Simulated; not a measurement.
At20+, 65 electrons, occupied as [Kr] 4d10 4f14 5s2 5p3.

Method: scalar-relativistic Kohn-Sham, PBEsol, spin-polarised, spherical densities, finite nucleus; open shells are filled with parallel spins first (spin-orbit coupling, left out, can overturn this in heavy ions); Fermi nuclear charge, rms radius 5.5391 fm; computed with a radial shooting solver on a logarithmic mesh with Libxc functionals.

Energy parts (Ry):
part                        energy
total                  -45411.8807
kinetic                 51877.6822
electron-nucleus      -111545.7682
Hartree                 15031.8069
exchange-correlation     -775.6016

Orbitals (lengths in bohr, moments of r in powers of bohr; r(90%) holds 90 % of the orbital's charge):
1s up: occ. 1; eigenvalue (Ry) -7077.897; r(90%) 0.0281; <r> 0.01529
1s down: occ. 1; eigenvalue (Ry) -7077.841; r(90%) 0.0281; <r> 0.01529
2s up: occ. 1; eigenvalue (Ry) -1311.543; r(90%) 0.100; <r> 0.06432
2s down: occ. 1; eigenvalue (Ry) -1311.513; r(90%) 0.100; <r> 0.06432
2p up: occ. 3; eigenvalue (Ry) -1121.325; r(90%) 0.0961; <r> 0.05882
2p down: occ. 3; eigenvalue (Ry) -1121.280; r(90%) 0.0961; <r> 0.05882
3s up: occ. 1; eigenvalue (Ry) -345.3614; r(90%) 0.243; <r> 0.1659
3s down: occ. 1; eigenvalue (Ry) -345.3263; r(90%) 0.243; <r> 0.1659
3p up: occ. 3; eigenvalue (Ry) -291.3462; r(90%) 0.252; <r> 0.1684
3p down: occ. 3; eigenvalue (Ry) -291.3069; r(90%) 0.252; <r> 0.1684
3d up: occ. 5; eigenvalue (Ry) -238.7125; r(90%) 0.236; <r> 0.1526
3d down: occ. 5; eigenvalue (Ry) -238.6743; r(90%) 0.236; <r> 0.1526
4s up: occ. 1; eigenvalue (Ry) -106.4087; r(90%) 0.518; <r> 0.3620
4s down: occ. 1; eigenvalue (Ry) -106.3456; r(90%) 0.518; <r> 0.3620
4p up: occ. 3; eigenvalue (Ry) -88.61971; r(90%) 0.558; <r> 0.3863
4p down: occ. 3; eigenvalue (Ry) -88.55009; r(90%) 0.558; <r> 0.3860
4d up: occ. 5; eigenvalue (Ry) -68.80183; r(90%) 0.596; <r> 0.4022
4d down: occ. 5; eigenvalue (Ry) -68.71891; r(90%) 0.594; <r> 0.4015
4f up: occ. 7; eigenvalue (Ry) -47.09996; r(90%) 0.632; <r> 0.4057
4f down: occ. 7; eigenvalue (Ry) -47.00025; r(90%) 0.628; <r> 0.4041
5s up: occ. 1; eigenvalue (Ry) -44.32994; r(90%) 1.03; <r> 0.7347
5s down: occ. 1; eigenvalue (Ry) -43.87993; r(90%) 1.03; <r> 0.7329
5p up: occ. 3; eigenvalue (Ry) -38.39696; r(90%) 1.12; <r> 0.7986
5p down: occ. 0; eigenvalue (Ry) -37.91761; r(90%) 1.12; <r> 0.7983
5d up: occ. 0; eigenvalue (Ry) -31.33707; r(90%) 1.25; <r> 0.8807
5d down: occ. 0; eigenvalue (Ry) -30.86616; r(90%) 1.25; <r> 0.8832
6s up: occ. 0; eigenvalue (Ry) -24.45959; r(90%) 1.75; <r> 1.269
6s down: occ. 0; eigenvalue (Ry) -24.21352; r(90%) 1.75; <r> 1.274

The highest occupied level is 5p up at -522.42 eV. Summed over all electrons, <r^2> = 9.759 bohr^2, which gives a Langevin (diamagnetic) susceptibility term of -7.73 x 10^-6 cm^3/mol.

The calculation behind this needed 0.33 s of wall time on one thread (processor not recorded).
